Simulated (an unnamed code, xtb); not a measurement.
## Relaxing a trial structure of CH2BFS

The starting geometry of this gas-phase singlet was built from a drawn formula by distance geometry and a force field; its bonds are those of `[B][C@H](F)S`.

```xyz
6

C    -2.7518    0.8072    1.6292
B    -3.7375    0.3470    2.6990
F    -1.4910    0.8414    2.1100
S    -3.1784    2.4757    1.0131
H    -2.7673    0.1010    0.7322
H    -2.8475    3.0754    2.2295
```

**Question.** Where would you expect an optimisation with r2SCAN-D4/def2-SVP to take it?

**Answer.** It rearranges to `F[C@H]1BS1`. Contacts that open: S4–H6 (1.40 → 2.78 Å). Contacts that close: B2–S4 (2.77 → 1.75 Å), B2–H6 (2.91 → 1.19 Å).

The energy falls by 3.90 eV over 19 steps:

| step | E − E(last) (eV) |
| --- | --- |
| 1 | 3.902 |
| 3 | 3.590 |
| 5 | 3.537 |
| 7 | 3.439 |
| 9 | 2.915 |
| 11 | 1.687 |
| 13 | 0.369 |
| 15 | 0.055 |
| 17 | 0.000 |
| 19 | 0.000 |

Final geometry (Å):

```xyz
6

C    -2.5301    0.7545    1.5124
B    -3.3570    1.8529    2.1938
F    -1.2988    0.4409    1.9968
S    -2.6698    2.4504    0.7006
H    -2.9115   -0.0561    0.8779
H    -4.0062    2.2051    3.1315
```

From the same start GFN2-xTB ends elsewhere, differing in B2–H6 (2.32 against 1.19 Å here), S4–H6 (1.34 against 2.78 Å here).

The end wasn't checked by frequencies. Run with the unnamed code, 24 s on 2 threads of Arm Neoverse V1, with other jobs on the host.
